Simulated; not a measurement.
`[CH3][In]([SH])[Br]` + NH₃ → `[NH2][In]([SH])[Br]` + CH₄  (ligand exchange at the In–C bond)

Computed with an electronic-structure code on PBE0-D4/def2-TZVP structures; ΔE is electronic, products minus reactants. CCSD(T)/CBS adds triple-zeta CCSD(T) − MP2 to the extrapolated MP2 energy (def2 sets, frozen cores). This one scheme is used for every species. Functionals use def2-TZVPP. B3LYP here is the variant with VWN-RPA as its local correlation; programs differ in this. Elements past krypton have def2 core potentials. For Br, In outer-core shells are correlated without core-valence functions, which leaves a few kJ/mol of doubt a bond. Scalar relativity is left out up to krypton. One conformer a species, not always the lowest.

| level | ΔE (kcal/mol) |
| --- | --- |
| r2SCAN-D4 | -5.1 |
| ωB97M-V | -4.6 |
| PBE-QIDH | -4.5 |
| B3LYP | -5.2 |
| RPA@PBE/def2-TZVPP | -4.8 |
| CCSD(T)/def2-TZVPP | -4.7 |
| MP2/def2-QZVPP | -4.8 |
| SCS-MP2/def2-QZVPP | -5.4 |

**Question.** What does CCSD(T)/CBS give? (Best estimate.)

**Answer.** Computed: -5.1 kcal/mol. The listed levels differ from it by 0.0, 0.5, 0.6, -0.1, 0.3, 0.4, 0.3, -0.3 kcal/mol.

Largest T1 diagnostic among the species: 0.012.

At CCSD(T), def2-SVP lies −1.4 kcal/mol from the extrapolated value and def2-TZVPP +0.4 kcal/mol. In def2-TZVPP, CCSD(T) changes the Hartree–Fock value by +1.4 kcal/mol (the triples alone add −0.0 kcal/mol) and MP2 changes it by +1.5 kcal/mol. Leaving LDA and LC-ωPBE aside and taking each functional with its dispersion term where it has one, the values, not all of them listed here, spread over 1.6 kcal/mol, from CAM-B3LYP-D4 to HSE06-D4.

CCSD(T)/CBS has its own doubt, a few kJ/mol and more with outer-core shells, so smaller differences from it don't rank the levels.

Wall-clock times of runs on species here (4 to 8 atoms): PBE0-D4/def2-TZVPP single point (4 runs), 0.25 to 8.6 s each on 2 to 4 threads; r2SCAN-D4/def2-TZVPP single point (4 runs), 0.6 to 9 s each on 2 to 4 threads; CCSD(T)/def2-QZVPP single point (2 runs), 4.8 to 10 s each on 2 threads; CCSD(T)/def2-TZVPP single point (4 runs), 0.55 s to 4.1 min each on 2 to 4 threads. They ran on AMD EPYC 7R13 or Arm Neoverse V2 (where recorded). Some hosts were shared, and the program was a development build.
